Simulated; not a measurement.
Values are calculated unless marked as measured or tabulated.
Ar, 18 electrons, occupied as [Ar]. Level of theory: scalar-relativistic Kohn-Sham, LDA (Slater exchange, Perdew-Wang correlation), spin-polarised, spherical densities, finite nucleus; Fermi nuclear charge, rms radius 3.4274 fm (a radial shooting solver on a logarithmic mesh with Libxc functionals).

Local quantities along the radius. ELF = 1/(1 + alpha^2) is the electron localisation function; alpha = (tau - tau_W)/tau_unif compares the Pauli kinetic energy density with that of the uniform gas (summed over spins); 4 pi r^2 rho is in e/bohr; -r V(r) is the screened charge that the Kohn-Sham potential of spin up presents (atomic units). tau is taken from the large components.

r (bohr),ELF,alpha,4 pi r^2 rho,-r V(r)
0.005772,1.000,0.01319,1.357,17.68
0.006666,1.000,0.01372,1.748,17.63
0.007761,1.000,0.01442,2.272,17.57
0.008963,1.000,0.01524,2.895,17.50
0.01035,1.000,0.01628,3.664,17.43
0.01195,1.000,0.01758,4.602,17.34
0.01392,1.000,0.01934,5.798,17.23
0.01607,1.000,0.02149,7.140,17.11
0.01856,0.999,0.02429,8.690,16.97
0.02144,0.999,0.02799,10.43,16.82
0.02496,0.999,0.03333,12.44,16.63
0.02882,0.998,0.04038,14.42,16.42
0.03328,0.997,0.05039,16.38,16.19
0.03844,0.996,0.06506,18.18,15.94
0.04475,0.992,0.08878,19.70,15.63
0.05168,0.985,0.1244,20.62,15.31
0.05968,0.968,0.1823,20.89,14.95
0.06893,0.928,0.2788,20.45,14.56
0.07961,0.837,0.4417,19.36,14.13
0.09267,0.654,0.7270,17.75,13.64
0.107,0.442,1.123,16.17,13.14
0.1236,0.294,1.551,14.99,12.59
0.1427,0.244,1.758,14.61,12.01
0.1662,0.293,1.555,15.30,11.36
0.1919,0.430,1.152,16.87,10.72
0.2216,0.609,0.8011,18.84,10.04
0.256,0.749,0.5793,20.49,9.350
0.298,0.828,0.4557,21.04,8.606
0.3442,0.856,0.4099,19.92,7.905
0.3975,0.846,0.4260,17.21,7.219
0.459,0.774,0.5405,13.49,6.551
0.5344,0.538,0.9267,9.449,5.864
0.6171,0.225,1.856,6.468,5.227
0.7127,0.104,2.935,4.845,4.612
0.8231,0.150,2.383,4.530,4.035
0.9582,0.440,1.128,5.040,3.462
1.107,0.746,0.5839,5.599,2.939
1.278,0.854,0.4127,5.705,2.443
1.476,0.875,0.3776,5.192,1.993
1.705,0.860,0.4036,4.210,1.607
1.984,0.811,0.4828,2.986,1.276
2.292,0.722,0.6204,1.925,1.029
2.647,0.577,0.8558,1.110,0.8346
3.057,0.384,1.265,0.5697,0.6773
3.558,0.189,2.069,0.2455,0.5376
4.11,0.072,3.583,0.09566,0.4218
4.746,0.021,6.829,0.03176,0.3187
5.481,0.005,14.57,0.008792,0.2286
6.381,0.001,37.55,0.001808,0.1499
7.369,0.000,108.3,0.0003164,0.09255

On this mesh the ELF has minima near r = 0.14, 0.71 bohr, which separate the shells, and maxima near 0.34 (0.86), 1.5 (0.88).

Timing: the calculation behind this took 0.16 s on one thread of Arm Neoverse N1. The host was shared with other jobs.
